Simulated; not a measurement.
## Ligand exchange: B(CH3)2Cl + SiH3(GeH3) → B(CH3)2(SiH3) + GeH3Cl

Species: B(CH3)2Cl, singlet; SiH3(GeH3), singlet; B(CH3)2(SiH3), singlet; GeH3Cl (chlorogermane) `[Cl][GeH3]`, singlet. The partners trade Cl for SiH3: B–Cl and Ge–SiH3 bonds give way to B–SiH3 and Ge–Cl.

Shapes, held fixed at every level: PBE0-D4/def2-TZVP. Programs: an electronic-structure code. The zero-point and thermal change to 298 K, harmonic and unscaled (PBE0-D4/def2-TZVP), is -1.1 kJ/mol.

```tsv
level	kind	ΔH(298 K) (kJ/mol)	less CCSD(T)/def2-TZVPP
SPW92/def2-TZVPP	LDA	+82.8	+9.4
PBE0-D4/def2-TZVPP	global hybrid	+73.1	-0.3
B2PLYP/def2-TZVPP	double hybrid	+72.3	-1.1
MP2/def2-SVP	perturbation theory	+84.4	+11.0
MP2/def2-TZVPP	perturbation theory	+76.2	+2.8
CCSD(T)/def2-SVP	coupled cluster or CI	+81.9	+8.5
CCSD/def2-TZVPP	coupled cluster or CI	+71.7	-1.7
CCSD(T)/def2-TZVPP	coupled cluster or CI	+73.4	0.0
```

The highest level, CCSD(T)/def2-TZVPP, gives ΔH(298 K) = +73.4 kJ/mol; the levels span +71.7 to +84.4. The column of differences is taken from that level and isn't an error. No measured value is set beside it here. Relativity is left out for Ge unless named. Correlated rows may include outer-core shells of Ge, which these sets cover unevenly.

Run times: 24 timed runs behind this (inputs of 5 to 13 atoms) needed 0.45 s to 1.8 min of wall time each (median 2.1 s), on 2 to 4 threads of Arm Neoverse V1 or Arm Neoverse V2 (where recorded). Some hosts were shared with other jobs. The program was a development build.
